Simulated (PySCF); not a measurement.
Al(Cl)(OMe)(SeH) (CH4AlClOSe), SMILES [O]([Al]([Cl])[SeH])C. Atoms are numbered in the order given.

```xyz
9

Al     0.0383     0.4244     0.0000
Cl     1.9765     1.2237     0.0000
O     -1.3001     1.4411     0.0000
C     -1.5939     2.8103     0.0000
H     -2.1884     3.0727    -0.8920
H     -0.6808     3.4334     0.0000
H     -2.1884     3.0727     0.8920
Se    -0.3007    -1.8297     0.0000
H      1.1451    -2.0791     0.0000
```
Charge 0, spin multiplicity 1.

The structure is a stationary point at ωB97X-D3(BJ)/def2-SVP. The values are those of a single conformer.

Two levels are set side by side: PBE/pcSseg-1 (PySCF) and KT2/pcSseg-1 (PySCF). GIAO shifts against H2O (¹⁷O), HCl (³⁵Cl), Me2Se (⁷⁷Se), TMS (¹H), TMS (¹³C) at the same level; non-relativistic, no solvent, atoms listed together averaged. Without spin–orbit terms, shifts of atoms bonded to Cl or Br come out too high at both levels. Differences are taken from unrounded values.

| quantity | KT2 | PBE | PBE minus KT2 |
|---|---|---|---|
| δ(³⁵Cl) of Cl2 (ppm) | 34.2 | 30.4 | -3.8 |
| δ(¹⁷O) of O3 (ppm) | 62.5 | 65.4 | 3.0 |
| δ(¹³C) of C4 (ppm) | 59.2 | 59.5 | 0.3 |
| δ(⁷⁷Se) of Se8 (ppm) | -543.7 | -573.0 | -29.3 |
| δ(¹H) of H9 (ppm) | 0.29 | 0.27 | -0.02 |

Rough cost on one machine, each run with all the roots and properties that it gave: KT2 against PBE within a factor of 2.
